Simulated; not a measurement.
Results of a calculation; reference values are marked as such.
Neutral seaborgium, configuration [Rn] 5f14 6d4 7s1.5 7d0.5 (fractional occupations, a model configuration).

Code: a radial shooting solver on a logarithmic mesh with Libxc functionals. Model: scalar-relativistic Kohn-Sham, SCAN, spin-polarised, spherical densities, finite nucleus; open shells are filled with parallel spins first (spin-orbit coupling, left out, can overturn this in heavy ions); meta-GGA in the generalised Kohn-Sham scheme; Fermi nuclear charge, rms radius 5.97 fm (estimated from 0.836 A^(1/3) + 0.57 fm).

Energy parts (eV):
total: -1100982.61
kinetic: 1394918.42
electron-nucleus: -2878240.64
Hartree: 399086.41
exchange-correlation: -16746.81

Orbitals (lengths in bohr, moments of r in powers of bohr):
\begin{tabular}{lrrr}
orbital & occ. & eigenvalue (eV) & <1/r> \\ \hline
1s up & 1 & -165865.9 & 163.2 \\
1s down & 1 & -165865.9 & 163.2 \\
2s up & 1 & -32922.75 & 38.59 \\
2s down & 1 & -32922.69 & 38.59 \\
2p up & 3 & -25656.17 & 29.10 \\
2p down & 3 & -25656.11 & 29.10 \\
3s up & 1 & -8699.094 & 13.94 \\
3s down & 1 & -8699.077 & 13.94 \\
3p up & 3 & -6737.530 & 11.36 \\
3p down & 3 & -6737.507 & 11.36 \\
3d up & 5 & -5398.762 & 10.31 \\
3d down & 5 & -5398.713 & 10.31 \\
4s up & 1 & -2411.274 & 6.103 \\
4s down & 1 & -2411.188 & 6.103 \\
4p up & 3 & -1773.628 & 5.121 \\
4p down & 3 & -1773.564 & 5.121 \\
4d up & 5 & -1261.084 & 4.599 \\
4d down & 5 & -1261.003 & 4.599 \\
4f up & 7 & -764.7849 & 4.248 \\
4f down & 7 & -764.7013 & 4.248 \\
5s up & 1 & -587.2898 & 2.851 \\
5s down & 1 & -587.0492 & 2.850 \\
5p up & 3 & -379.9024 & 2.387 \\
5p down & 3 & -379.7468 & 2.386 \\
5d up & 5 & -198.3767 & 2.026 \\
5d down & 5 & -198.2406 & 2.027 \\
6s up & 1 & -92.7401 & 1.232 \\
6s down & 1 & -91.8096 & 1.238 \\
6p up & 3 & -43.6055 & 0.9359 \\
6p down & 3 & -42.1029 & 0.9434 \\
5f up & 7 & -32.6193 & 1.518 \\
5f down & 7 & -32.1301 & 1.528 \\
7s up & 1 & -10.1299 & 0.4351 \\
7s down & 0.5 & -7.6445 & 0.4170 \\
6d up & 4 & -7.2624 & 0.5706 \\
7d up & 0.5 & -0.4286 & 0.07090 \\
\end{tabular}

The highest occupied level is 7d up at -0.429 eV. The electron density at the nucleus is 2.34e+07 e/bohr^3 (large components only). Summed over all electrons, <r^2> = 223.2 bohr^2, which gives a Langevin (diamagnetic) susceptibility term of -177 x 10^-6 cm^3/mol.

Empty levels of this run are not shown, since the potential may be unsettled where no density lies.

Cost: the calculation behind this took 1.6 s of wall time on one thread (processor not recorded).
